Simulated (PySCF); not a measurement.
Polonium: a sound run and one with changed settings

Sound run: Po [Xe] 4f14 5d10 6s2 6p4, Po⁺ [Xe] 4f14 5d10 6s2 6p3. All numbers are calculated (PySCF 2.14, scalar relativity through the core potential, in cc-pVTZ-PP with ECP60MDF). In the sound run the correlated levels freeze 5s2 5p6 5d10 outside the core potential. The sound run starts from symmetry-adapted Hartree-Fock orbitals and uses a fine grid where one is needed.

Changed run: initial guess atom, at most 50 SCF cycles.

| species | method | sound run (hartree) | changed run (hartree) | converged |
| --- | --- | --- | --- | --- |
| Po | UHF | -236.72562 | -236.72562 | yes |
| Po | PBE | -237.81050 | -237.81050 | yes |
| Po | CCSD(T) | -236.81539 | -236.81539 | yes |
| Po⁺ | TPSS | -237.40904 | -237.40904 | yes |
| Po⁺ | MP2 | -236.50823 | -236.50823 | yes |

Here the plain start reaches the same solutions.

Run times: 20 of the runs behind this (PySCF) needed 0.01 to 2.2 s of wall time each (median 0.41 s), on one thread of Arm Neoverse V1. The hosts were shared with other jobs, which can slow a run. Work shared with other runs, such as the integrals, isn't counted.
